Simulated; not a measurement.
## Worked example: C2H3BrF2 + GaH2I → C2H3F2I + GaH2Br

Species: C2H3BrF2 `FCC(F)Br`, singlet; GaH2I `[GaH2][I]`, singlet; C2H3F2I `FCC(F)I`, singlet; GaH2Br `[GaH2][Br]`, singlet. The partners trade Br for I: C–Br and Ga–I bonds give way to C–I and Ga–Br.

Shapes, held fixed at every level: PBE0-D4/def2-TZVP. Flexible molecules stand in one conformer, not always the lowest. Programs: an electronic-structure code. Electronic energies: no zero-point or thermal term.

At CCSD(T)/def2-TZVPP; 1 Eh = 2625.50 kJ/mol:

```
 species   energy (Eh)
C2H3BrF2  -2850.047770
   GaH2I  -2221.839470
 C2H3F2I   -574.479419
  GaH2Br  -4497.410693
```

Task: Work out ΔE of the reaction at this level.

Result: 
1. Products less reactants: (-574.479419) + (-4497.410693) − [(-2850.047770) + (-2221.839470)] = -0.002872 Eh = -7.5 kJ/mol.

Other levels give -8.1 (r2SCAN-D4/def2-TZVPP) to -5.5 kJ/mol (PBE0-D4/def2-TZVPP). No measured value is set beside it here. For atoms past krypton def2 sets carry core potentials with scalar relativity. Relativity is left out for Br, Ga. Outer-core shells of Br, Ga, I are correlated in most correlated rows, in sets that cover them unevenly.

Time and hardware: 27 timed runs behind this (inputs of 4 to 8 atoms) took 1.1 s to 2.1 min of wall time each (median 3.1 s), on 2 to 4 threads of AMD EPYC 7B13 (where recorded). Some hosts were shared with other jobs. The program was a development build.
